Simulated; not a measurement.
Fm5+, configuration [Rn] 5f9. All-electron calculation, scalar-relativistic Kohn-Sham, LDA (Slater exchange, Perdew-Wang correlation), spin-unpolarised, spherical densities, finite nucleus; Fermi nuclear charge, rms radius 5.89 fm (estimated from 0.836 A^(1/3) + 0.57 fm). Program: a radial shooting solver on a logarithmic mesh with Libxc functionals.

Unscreened Slater integrals over Kohn-Sham orbitals (hartree).

F0(5f,5f): 0.91266
F2(5f,5f): 0.46022
F4(5f,5f): 0.30321
F6(5f,5f): 0.22367
F0(5f,6p): 0.70205
F2(5f,6p): 0.30444
G2(5f,6p): 0.17995
G4(5f,6p): 0.13720
F0(5f,6s): 0.80476
G3(5f,6s): 0.23922
F0(5f,5d): 1.0332
F2(5f,5d): 0.50711
F4(5f,5d): 0.33236
G1(5f,5d): 0.61598
G3(5f,5d): 0.38320
G5(5f,5d): 0.27457
F0(6p,6p): 0.61395
F2(6p,6p): 0.33849
F0(6p,6s): 0.66682
G1(6p,6s): 0.41291
F0(6p,5d): 0.74467
F2(6p,5d): 0.25265
G1(6p,5d): 0.071603
G3(6p,5d): 0.069611
F0(6s,6s): 0.74499
F0(6s,5d): 0.87339
G2(6s,5d): 0.15131
F0(5d,5d): 1.2182
F2(5d,5d): 0.64393
F4(5d,5d): 0.43996

Derived for the open shells (J is the average intra-shell exchange parameter used in DFT+U). 5f: F4/F2 = 0.659, F6/F2 = 0.486, J = (286 F2 + 195 F4 + 250 F6)/6435 = 0.03833 hartree.

Time and hardware: the run behind this took 0.13 s on one thread (processor not recorded).
